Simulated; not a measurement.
A set of 12 reactions (redistribution), with CCSD(T)/CBS values in kJ/mol:

```tsv
reaction	ΔE
`CB(F)[SiH2]O` + `C[SiH](F)CN` → `CB(N)[SiH2]O` + `C[SiH](F)CF`	25.8
`CC1=CC(C(F)(F)F)=[O+][Ti-]([F])([F])([Cl])[O]1` + `FC[SiH2][SiH3]` → `CC1=CC(C(F)(F)F)=[O+][Ti-]([F])([F])([F])[O]1` + `[SiH3][SiH2]CCl`	-59.9
`C[O][Ge][SH]` + `NC(F)[SeH]` → `[NH2][Ge][SH]` + `COC(F)[SeH]`	6.9
`[CH3][SnH2][N]=C=O` + `[SiH]S` → `O=C=[N][SnH3]` + `C[Si]S`	-1.5
`[F][GeH]([F])[Cl]` + `CO[SiH](Cl)C#N` → `N#[C][GeH]([F])[F]` + `CO[SiH](Cl)Cl`	0.3
`[F][Sn]([F])([F])[O][SiH3]` + `SBS` → `[F][SnH]([F])[F]` + `[SiH3]OB(S)S`	-81.4
`[SiH3]NBS` + `O[SiH](F)O[SiH2]F` → `F[SiH2]OBS` + `O[SiH](F)N[SiH3]`	50.7
`O[BH][GeH2][CH2]O` + `NC[SiH3]` → `O[CH2][GeH2][SiH3]` + `NCBO`	-60.0
`CO[SiH](C)[GeH3]` + `F[SiH2][SnH3]` → `C[SiH](F)[GeH3]` + `CO[SiH2][SnH3]`	-2.5
`C=N[SiH2]O[SiH3]` + `[CH3][In]([F])[O][SiH3]` → `C=N[SiH2]C` + `[F][In]([O][SiH3])[O][SiH3]`	89.3
`N[SiH2]C=O` + `O[SiH](O)Br` → `N[SiH](Br)C=O` + `O[SiH2]O`	-2.7
`CBI` + `[SiH3][N]([SiH3])[GeH3]` → `CBN([SiH3])[SiH3]` + `[GeH3][I]`	-104.7
```

Gas-phase electronic energies from the program, PBE0-D4/def2-TZVP geometries. CBS: MP2 limit from def2 TZ/QZ plus the TZ coupled-cluster correction, frozen cores. This one scheme is used for every species. DFT in def2-TZVPP. B3LYP here is the variant with VWN-RPA as its local correlation; programs differ in this. Elements past krypton have def2 core potentials. For Br, Ge, I, In, Se, Sn, Ti outer-core shells are correlated without core-valence functions, which leaves a few kJ/mol of doubt a bond. Scalar relativity is left out up to krypton. One conformer a species, not always the lowest.

(1) Give the mean, mean absolute and largest difference (level minus CCSD(T)/CBS, kJ/mol) for: PBE-D4, r2SCAN-D4, PBE0-D4, B3LYP-D4, ωB97X-V, B2PLYP, PBE, r2SCAN, HF/def2-TZVPP, MP2/def2-TZVPP, SCS-MP2/def2-TZVPP, CCSD(T)/def2-TZVPP, HF/def2-QZVPP, SCS-MP2/def2-QZVPP. (Best estimate.)

The largest T1 diagnostic in the set is 0.021, for `CC1=CC(C(F)(F)F)=[O+][Ti-]([F])([F])([Cl])[O]1` (customary mark 0.02).

CCSD(T)/CBS is a level of theory with its own doubt, and the functionals carry their triple-zeta basis error, so these figures describe this set and don't rank the functionals.

Results:

(1) Computed: 
```csv
level,mean,mean absolute,largest
PBE-D4,-2.6,5.3,-10.5
r2SCAN-D4,-1.7,4.2,-9.5
PBE0-D4,-2.6,4.6,-13.3
B3LYP-D4,-1.2,5.5,-13.2
ωB97X-V,-2.2,2.8,-8.0
B2PLYP,-0.2,2.9,-5.9
PBE,-2.3,4.6,-9.4
r2SCAN,-1.7,4.1,-8.7
HF/def2-TZVPP,0.5,5.2,-10.3
MP2/def2-TZVPP,0.2,2.3,5.0
SCS-MP2/def2-TZVPP,0.5,1.9,4.4
CCSD(T)/def2-TZVPP,-0.2,1.3,-4.0
HF/def2-QZVPP,0.8,5.0,-10.7
SCS-MP2/def2-QZVPP,0.6,1.6,-3.6
```

Wall times of runs on species here (4 to 18 atoms): PBE-D4/def2-TZVPP single point (48 runs), 0.7 to 9.1 s each on 2 to 11 threads, plus one NVIDIA H100 GPU for 4 of the runs; r2SCAN-D4/def2-TZVPP single point (48 runs), 1.5 to 13 s each on 2 to 11 threads, plus one NVIDIA H100 GPU for 4 of the runs; CCSD(T)/def2-QZVPP single point (3 runs), 15 to 34 s each on 2 threads, plus one NVIDIA H100 GPU for 2 of the runs; PBE0-D4/def2-TZVP vibrational analysis (29 runs), 13 s to 4 min each on 2 to 8 threads, plus one NVIDIA H100 GPU for 3 of the runs. They ran on various AMD EPYC, Arm Neoverse and Intel Xeon processors (where recorded). Some hosts and some GPUs were shared, so the times are rough. The program was a development build.
